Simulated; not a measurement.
Species: TeCl2, charge 0, multiplicity 3. 
Geometry from a B3LYP-D3(BJ)/def2-TZVP optimisation:
```xyz
3

Te     0.0486     0.0500     0.7066
Cl     1.0466     1.2459    -1.0183
Cl    -1.1952    -1.3987    -1.1430
```
Charge 0, spin multiplicity 3.

Basis-set convergence of Hartree-Fock and MP2 correlation energies (hartree) with the program. Frozen core in correlated methods unless marked; unrestricted references for open shells; no spin-orbit coupling. Frozen are the shells of the preceding noble gas and the d and f shells that filled before the atom's block. Past Kr the def2 sets carry scalar-relativistic core potentials.

```tsv
basis	functions	E(HF)	E(corr, MP2)
def2-SVP	62	-1185.67699	-0.33962
def2-TZVPP	134	___	___
```

Q: Complete the blanks.

A: 
- def2-TZVPP, E(HF): -1186.01289
- def2-TZVPP, E(corr, MP2): -0.48702
